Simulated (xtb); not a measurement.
H3OSi, charge -1, singlet, at a GFN2-xTB geometry (a state made from the parent by changing its charge); xtb 6.7.1 with GFN2-xTB.

Here is a job for xtb.
```
$ xtb mol.xyz --gfn 2 --chrg -1 --opt --json

# file mol.xyz
5

O      1.11329667    -0.00428073    -0.15043225
Si    -0.40739510     0.00156647     0.05504854
H     -1.09537136     1.34344815    -0.09927575
H     -0.89761417    -0.45334084     1.41538614
H     -1.20985646    -0.87779208    -0.88333201
```

What the program printed (banner, timings and long lists left out):

```
   ID    Z sym.   atoms
    1    8 O      1
    2   14 Si     2
    3    1 H      3-5

           -------------------------------------------------
          |                Calculation Setup                |
           -------------------------------------------------

           -------------------------------------------------
          |                 G F N 2 - x T B                 |
           -------------------------------------------------

          ...................................................
          :                      SETUP                      :
          :.................................................:
          :  # basis functions                  17          :
          :  # atomic orbitals                  16          :
          :  # shells                            8          :
          :  # electrons                        14          :
          :  max. iterations                   250          :
          :  Hamiltonian                  GFN2-xTB          :
          :  restarted?                      false          :
          :  GBSA solvation                  false          :
          :  PC potential                    false          :
          :  electronic temp.          300.0000000     K    :
          :  accuracy                    1.0000000          :
          :  -> integral cutoff          0.2500000E+02      :
          :  -> integral neglect         0.1000000E-07      :
          :  -> SCF convergence          0.1000000E-05 Eh   :
          :  -> wf. convergence          0.1000000E-03 e    :
          :  Broyden damping             0.4000000          :
          :  net charge                         -1          :
          :  unpaired electrons                  0          :
          ...................................................

 iter      E             dE          RMSdq      gap      omega  full diag
   1     -7.5483497 -0.754835E+01  0.880E+00    8.15       0.0  T
   2     -7.6175133 -0.691636E-01  0.743E+00    6.70       1.0  T
   3     -7.6239507 -0.643741E-02  0.357E+00    7.52       1.0  T
   4     -7.6241337 -0.183057E-03  0.119E+00    7.33       1.0  T
   5     -7.6259662 -0.183248E-02  0.441E-01    7.53       1.0  T
   6     -7.6257514  0.214868E-03  0.394E-01    7.45       1.0  T
   7     -7.6259697 -0.218384E-03  0.121E-01    7.56       1.0  T
   8     -7.6260038 -0.340726E-04  0.257E-02    7.54       1.7  T
   9     -7.6260054 -0.156718E-05  0.899E-03    7.53       5.0  T
  10     -7.6260055 -0.134929E-06  0.503E-03    7.53       8.9  T
  11     -7.6260056 -0.634899E-07  0.818E-05    7.53     546.9  T
  12     -7.6260056 -0.550759E-11  0.559E-05    7.53     800.4  T

   *** convergence criteria satisfied after 12 iterations ***

         :::::::::::::::::::::::::::::::::::::::::::::::::::::
         ::                     SUMMARY                     ::
         :::::::::::::::::::::::::::::::::::::::::::::::::::::
         :: total energy              -7.579054264615 Eh    ::
         :: gradient norm              0.000097474145 Eh/a0 ::
         :: HOMO-LUMO gap              7.531485999957 eV    ::
         ::.................................................::
         :: SCC energy                -7.626005493595 Eh    ::
         :: -> isotropic ES            0.170453457046 Eh    ::
         :: -> anisotropic ES          0.012238452691 Eh    ::
         :: -> anisotropic XC         -0.000534417267 Eh    ::
         :: -> dispersion             -0.003516220080 Eh    ::
         :: repulsion energy           0.046951228980 Eh    ::
         :: add. restraining           0.000000000000 Eh    ::
         :: total charge              -1.000000000000 e     ::
         :::::::::::::::::::::::::::::::::::::::::::::::::::::

      -----------------------------------------------------------
     |                   =====================                   |
     |                        A N C O P T                        |
     |                   =====================                   |
     |               Approximate Normal Coordinate               |
     |                Rational Function Optimizer                |
      -----------------------------------------------------------
      -----------------------------------------------------------
     |                   =====================                   |
     |                        A N C O P T                        |
     |                   =====================                   |
     |               Approximate Normal Coordinate               |
     |                Rational Function Optimizer                |
      -----------------------------------------------------------

          ...................................................
          :                      SETUP                      :
          :.................................................:
          :   optimization level            normal          :
          :   max. optcycles                   200          :
          :   ANC micro-cycles                  20          :
          :   degrees of freedom                 9          :
          :.................................................:
          :   RF solver                   davidson          :
          :   write xtbopt.log                true          :
          :   linear?                        false          :
          :   energy convergence         0.5000000E-05 Eh   :
          :   grad. convergence          0.1000000E-02 Eh/α :
          :   maxmium RF displ.          1.0000000          :
          :   Hlow (freq-cutoff)         0.1000000E-01      :
          :   Hmax (freq-cutoff)         5.0000000          :
          :   S6 in model hess.         20.0000000          :
          ...................................................

generating ANC from exact Hessian ...
Using Lindh-Hessian (1995)
 Shifting diagonal of input Hessian by    0.0000000000000000
 Lowest  eigenvalues of input Hessian
[...]
 * total energy  :    -7.5790543 Eh     change       -0.8335554E-11 Eh
   *** GEOMETRY OPTIMIZATION CONVERGED AFTER 1 ITERATIONS ***
[...]
          :  restarted?                      false          :
          :  GBSA solvation                  false          :
          :  PC potential                    false          :
          :  electronic temp.          300.0000000     K    :
          :  accuracy                    1.0000000          :
          :  -> integral cutoff          0.2500000E+02      :
          :  -> integral neglect         0.1000000E-07      :
          :  -> SCF convergence          0.1000000E-05 Eh   :
          :  -> wf. convergence          0.1000000E-03 e    :
          :  Broyden damping             0.4000000          :
          :  net charge                         -1          :
          :  unpaired electrons                  0          :
          ...................................................

 iter      E             dE          RMSdq      gap      omega  full diag
   1     -7.6260056 -0.762601E+01  0.121E-07    7.53       0.0  T
   2     -7.6260056  0.355271E-14  0.499E-08    7.53  100000.0  T
   3     -7.6260056 -0.621725E-14  0.377E-08    7.53  100000.0  T

   *** convergence criteria satisfied after 3 iterations ***

         :::::::::::::::::::::::::::::::::::::::::::::::::::::
         ::                     SUMMARY                     ::
         :::::::::::::::::::::::::::::::::::::::::::::::::::::
         :: total energy              -7.579054264623 Eh    ::
         :: gradient norm              0.000097811179 Eh/a0 ::
         :: HOMO-LUMO gap              7.531473288787 eV    ::
         ::.................................................::
         :: SCC energy                -7.626005493604 Eh    ::
         :: -> isotropic ES            0.170452741748 Eh    ::
         :: -> anisotropic ES          0.012238433914 Eh    ::
         :: -> anisotropic XC         -0.000534424377 Eh    ::
         :: -> dispersion             -0.003516199205 Eh    ::
         :: repulsion energy           0.046951228980 Eh    ::
         :: add. restraining           0.000000000000 Eh    ::
         :: total charge              -1.000000000000 e     ::
         :::::::::::::::::::::::::::::::::::::::::::::::::::::

           -------------------------------------------------
          |                Property Printout                |
           -------------------------------------------------

    * Orbital Energies and Occupations

         #    Occupation            Energy/Eh            Energy/eV
      -------------------------------------------------------------
         1        2.0000           -0.4707963             -12.8110
         2        2.0000           -0.3470283              -9.4431
         3        2.0000           -0.2105075              -5.7282
         4        2.0000           -0.2105075              -5.7282
         5        2.0000           -0.2056356              -5.5956
         6        2.0000           -0.1666236              -4.5341
         7        2.0000           -0.1666236              -4.5341 (HOMO)
         8                          0.1101529               2.9974 (LUMO)
         9                          0.1101529               2.9974
        10                          0.1294919               3.5237
        11                          0.2653734               7.2212
        12                          0.2653734               7.2212
        13                          0.5608263              15.2609
        14                          0.8677631              23.6130
        15                          0.8677631              23.6130
        16                          1.1136613              30.3043
      -------------------------------------------------------------
                  HL-Gap            0.2767766 Eh            7.5315 eV
             Fermi-level           -0.0282354 Eh           -0.7683 eV

     #   Z          covCN         q      C6AA      α(0)
     1   8 O        0.771    -0.599    26.132     6.851
     2  14 Si       3.468     0.426   103.932    19.810
     3   1 H        0.899    -0.276    18.816     6.787
     4   1 H        0.899    -0.276    18.816     6.787
     5   1 H        0.899    -0.276    18.816     6.787

 Mol. C6AA /au·bohr⁶  :        786.168149
 Mol. C8AA /au·bohr⁸  :      23352.121309
 Mol. α(0) /au        :         47.022497

Wiberg/Mayer (AO) data.
largest (>0.10) Wiberg bond orders for each atom

 ---------------------------------------------------------------------------
     #   Z sym  total        # sym  WBO       # sym  WBO       # sym  WBO
 ---------------------------------------------------------------------------
     1   8 O    2.045 --     2 Si   1.940
     2  14 Si   4.428 --     1 O    1.940     5 H    0.829     3 H    0.829
                             4 H    0.829
     3   1 H    0.924 --     2 Si   0.829
     4   1 H    0.924 --     2 Si   0.829
     5   1 H    0.924 --     2 Si   0.829
 ---------------------------------------------------------------------------

Topologies differ in total number of bonds
Writing topology from bond orders to xtbtopo.mol

molecular dipole:
                 x           y           z       tot (Debye)
 q only:        0.083      -0.000      -0.011
   full:       -0.408       0.002       0.055       1.048
molecular quadrupole (traceless):
                xx          xy          yy          xz          yz          zz
 q only:       -3.047       0.018       1.565       0.623      -0.002       1.481
  q+dip:       -3.125       0.018       1.606       0.639      -0.002       1.519
   full:       -4.670       0.027       2.400       0.955      -0.004       2.271

optimized geometry written to: xtbopt.xyz

           -------------------------------------------------
          | TOTAL ENERGY               -7.579054264623 Eh   |
          | GRADIENT NORM               0.000097811179 Eh/α |
          | HOMO-LUMO GAP               7.531473288787 eV   |
           -------------------------------------------------

normal termination of xtb
```
